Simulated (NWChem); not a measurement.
System: C4H14B2; SMILES of its parts CBC.CBC

```xyz
20

B      0.0000     0.9123     0.0000
B      0.0000    -0.9123     0.0000
H      0.0000     0.0000     0.9824
C      1.3692     1.7182     0.0000
H      1.4147     2.3804    -0.8808
H      2.2766     1.0983     0.0000
H      1.4147     2.3804     0.8808
C     -1.3692     1.7182     0.0000
H     -1.4147     2.3804    -0.8808
H     -1.4147     2.3804     0.8808
H     -2.2766     1.0983     0.0000
H      0.0000     0.0000    -0.9824
C      1.3692    -1.7182     0.0000
H      1.4147    -2.3804    -0.8808
H      1.4147    -2.3804     0.8808
H      2.2766    -1.0983     0.0000
C     -1.3692    -1.7182     0.0000
H     -1.4147    -2.3804    -0.8808
H     -2.2766    -1.0983     0.0000
H     -1.4147    -2.3804     0.8808
```
Atoms are numbered in this order, from 1.

Program: NWChem. The geometry was optimised at PBE0/def2-SVP. Not confirmed as a minimum by frequencies. B3LYP is NWChem's, with the RPA form of VWN correlation. Vzz is the largest principal value of the second derivative of the potential at the nucleus (NWChem prints the opposite sign); η is the asymmetry. Non-relativistic.

```csv
level,Vzz B2 (a.u.),η B2
B3LYP/def2-TZVP,-0.300,0.96
PBE0/def2-TZVP,…,0.96
PBE0/def2-SVP,-0.265,0.94
```

Question: Fill in the missing entries.

Answer: 
- PBE0/def2-TZVP, Vzz B2 (a.u.): -0.286
